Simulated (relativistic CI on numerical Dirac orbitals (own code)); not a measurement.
The 5f ions of charge 6+

Method of calculation: Dirac-Coulomb-Breit CI, separate exchange-only KLI orbitals for each configuration, model QED (radiative potential, 1s self-energy scaled to tabulated hydrogen-like ionisation energies), valence Slater integrals scaled by 0.75 (own radial code, finite nucleus).

Each species is treated in one configuration, given outside its closed core, with all valence electrons in the open shell. Radial values are for the open shell of highest l, unscaled and averaged over j; ζ includes the Breit term. Labels give the leading LS character, summed over repeated terms.

| Ion | Configuration | Its lowest level | LS weight (%) | ζ (cm⁻¹) | ⟨r⟩ (bohr) | ⟨r²⟩ (bohr²) | g_J | g√(J(J+1)) |
| --- | --- | --- | --- | --- | --- | --- | --- | --- |
| Np6+ | 5f | 2F°_5/2 | 100 | 2544 | 1.182 | 1.63 | 0.856 | 2.53 |
| Pu6+ | 5f2 | 3H_4 | 87 | 2855 | 1.144 | 1.527 | 0.828 | 3.70 |
| Am6+ | 5f3 | 4I°_9/2 | 79 | 3181 | 1.109 | 1.437 | 0.770 | 3.83 |
| Cm6+ | 5f4 | ? | ? | ? | ? | ? | ? | ? |
| Bk6+ | 5f5 | 6H°_5/2 | 50 | 3885 | 1.048 | 1.284 | 0.506 | 1.50 |
| Cf6+ | 5f6 | J = 0 (mixed) | 44 | 4265 | 1.021 | 1.218 |  | 0.00 |
| Es6+ | 5f7 | 8S°_7/2 | 61 | 4663 | 0.9951 | 1.159 | 1.852 | 7.35 |
| Fm6+ | 5f8 | 7F_6 | 55 | 5081 | 0.9712 | 1.104 | 1.394 | 9.04 |
| Md6+ | 5f9 | 6H°_15/2 | 56 | 5519 | 0.9487 | 1.054 | 1.254 | 10.01 |
| No6+ | 5f10 | 5I_8 | 67 | 5978 | 0.9276 | 1.008 | 1.202 | 10.20 |
| Lr6+ | 5f11 | 4I°_15/2 | 86 | 6458 | 0.9077 | 0.9661 | 1.179 | 9.42 |

Problem. Fill in the row of Cm6+.

Solution. Its lowest level 5I_4; LS weight (%) 73; ζ (cm⁻¹) 3524; ⟨r⟩ (bohr) 1.077; ⟨r²⟩ (bohr²) 1.356; g_J 0.665; g√(J(J+1)) 2.97.

Time and hardware: 11 timed runs behind this took 0.16 to 0.23 s of wall time each (median 0.18 s), on one thread (processor not recorded).
